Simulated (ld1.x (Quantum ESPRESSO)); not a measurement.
# Scattering properties, RRKJ potential for Mg

| Item | Value |
| --- | --- |
| Element | Mg |
| Generator | ld1.x (Quantum ESPRESSO) 7.5 |
| Type | norm-conserving RRKJ (Kleinman–Bylander form) |
| Functional | PBEsol |
| Relativity | scalar-relativistic |
| Frozen core | [He] |
| Valence charge | 10 |
| Reference configuration | 2s2 2p6 3s2 3p0 |
| Partial waves | 2s (bound): rc 0.80 bohr; 3d channel at 0.45 Ry: rc 0.70 bohr; 2p (bound): rc 0.80 bohr |
| Local potential | the p channel |
| Core correction | a·sin(br)/r model core inside 0.50 bohr |
| rho0 | 0.02 |

Occupied shells without a wave of their own: 3s. They enter only through the test configuration that unscreens the potential, and ld1.x also counts them in the model core charge.

The phase is arctan(r·u′/u) with u = r·R(r), unwrapped; energies in Ry, scanned from -8 to 5 Ry. A pole is an energy at which the radial function vanishes at the test radius. The pseudo phase is shifted by a multiple of π to meet the all-electron one at the reference energy, and phase errors are pseudo minus all-electron; the curves can meet again beyond the range given. Levels narrower than the energy grid can be missing from the lists of poles.

```tsv
channel	radius (bohr)	reference energy (Ry)	poles, all-electron	poles, pseudo	unbroken range about the reference energy with phases within 0.05 rad	phase error 1 Ry above the reference energy (rad)
s	0.90	-5.85	-0.16	-0.06	the whole range	+0.001
p	0.90	-3.42	0.86	0.97	the whole range	+0.001
d	0.90	0.45	none	none	the whole range	+0.000
```

ld1.x takes every shell without a wave as core, so the model core holds the 3s electrons as well and exchange and correlation see them twice. This cancels in the reference configuration, but the file is broken for other ones, and its errors say nothing about a proper core correction.

Phases in the s channel:

```csv
E (Ry),all-electron,pseudo
-8.00,0.073,0.076
-7.52,-0.179,-0.177
-7.04,-0.435,-0.434
-6.56,-0.665,-0.664
-6.08,-0.854,-0.854
-5.60,-1.002,-1.002
-5.12,-1.118,-1.118
-4.64,-1.209,-1.208
-4.16,-1.281,-1.280
-3.68,-1.340,-1.339
-3.20,-1.388,-1.387
-2.72,-1.429,-1.427
-2.24,-1.464,-1.461
-1.76,-1.494,-1.491
-1.28,-1.520,-1.517
-0.80,-1.543,-1.540
-0.32,-1.564,-1.560
0.16,-1.583,-1.579
0.64,-1.601,-1.596
1.12,-1.617,-1.612
1.60,-1.632,-1.627
2.08,-1.646,-1.640
2.56,-1.660,-1.653
3.04,-1.673,-1.666
3.52,-1.685,-1.678
4.00,-1.698,-1.689
4.48,-1.710,-1.701
4.96,-1.721,-1.712
```

Cost: the run behind this took 1.3 s of wall time on one thread (processor not recorded).
